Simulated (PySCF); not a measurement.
**`C[C@@H](F)C[C@@H]1[C@@H]2C[C@@H]21`, C₇H₁₁F**

Cartesian coordinates in Å; atom numbers follow the order of the lines, from 1:
```xyz
19

C    -1.3917    2.5235    0.9296
C    -1.0170    1.0513    0.8598
F    -2.1632    0.3241    0.5730
C     0.0343    0.7569   -0.2089
C     0.4291   -0.7072   -0.1899
C     1.4119   -1.2937    0.7768
C     2.6289   -0.5528    0.3239
C     1.7456   -1.2279   -0.6761
H    -0.5240    3.1138    1.2084
H    -2.1758    2.6744    1.6674
H    -1.7572    2.8600   -0.0379
H    -0.6768    0.6845    1.8373
H    -0.3845    0.9980   -1.1889
H     0.8884    1.4075   -0.0331
H    -0.4282   -1.3412   -0.4092
H     1.3126   -2.1020    1.4707
H     2.6690    0.5268    0.3840
H     3.5877   -1.0177    0.5225
H     1.9750   -1.9688   -1.4128
```

Computed, not measured: PySCF, GIAO BHandHLYP/pcSseg-1 magnetisability, rotational g tensor and spin-rotation constants, non-relativistic, gas phase. Geometry: GFN2-xTB.

(1) Give the nuclear spin-rotation constants along the inertial axes (H = +C I·J) beside the isotropic shieldings.

(2) How do the rotational constants and the g tensor change when H9, H10, H11, H12, H13, H14, H15, H16, H17, H18, H19 are replaced by deuterium?

## Answers

(1) Rotational constants 4.7336, 1.1086, 1.0120 GHz. A star marks the isotopologue with that one atom substituted, in its own axes.
| atom | isotope | Caa (kHz) | Cbb (kHz) | Ccc (kHz) | mean (kHz) | σ (ppm) |
| --- | --- | --- | --- | --- | --- | --- |
| F3 | 19F | 2.212 | 0.579 | 0.320 | 1.037 | 396.7 |
| H9 | 1H | -0.480 | 0.009 | -0.118 | -0.196 | 31.0 |
| H10 | 1H | -0.100 | -0.116 | -0.066 | -0.094 | 30.1 |
| H11 | 1H | -0.459 | -0.127 | 0.015 | -0.190 | 30.4 |
| H12 | 1H | -0.402 | -0.124 | 0.060 | -0.156 | 27.3 |
| H13 | 1H | -0.489 | -0.126 | 0.021 | -0.198 | 30.5 |
| H14 | 1H | -0.512 | 0.018 | -0.115 | -0.203 | 30.9 |
| H15 | 1H | -0.468 | 0.028 | -0.104 | -0.181 | 29.5 |
| H16 | 1H | -0.521 | -0.090 | -0.006 | -0.206 | 30.1 |
| H17 | 1H | -0.371 | -0.017 | -0.111 | -0.166 | 31.0 |
| H18 | 1H | 0.026 | -0.117 | -0.100 | -0.064 | 30.5 |
| H19 | 1H | -0.274 | -0.095 | -0.054 | -0.141 | 30.1 |
| C1 | 13C* | 0.661 | 0.157 | 0.173 | 0.330 | 162.2 |
| C2 | 13C* | 1.252 | 0.228 | 0.292 | 0.591 | 94.8 |
| C4 | 13C* | 0.762 | 0.203 | 0.151 | 0.372 | 154.3 |
| C5 | 13C* | 1.025 | 0.176 | 0.166 | 0.455 | 144.0 |
| C6 | 13C* | 0.422 | 0.101 | 0.178 | 0.234 | 183.6 |
| C7 | 13C* | 0.645 | 0.219 | 0.133 | 0.332 | 159.1 |
| C8 | 13C* | 0.432 | 0.106 | 0.174 | 0.237 | 182.8 |

For the geometry as given, no vibrational averaging.

(2) Constants 3.7515, 0.9634, 0.8808 GHz; g 0.0067, 0.0031, -0.0029, against 0.0089, 0.0035, -0.0033 before.

The PySCF run behind this (19 atoms in its input) needed 72 s (wall time) on one thread of AMD EPYC, with a peak memory of 0.96 GiB. The host was shared, so the time is rough.
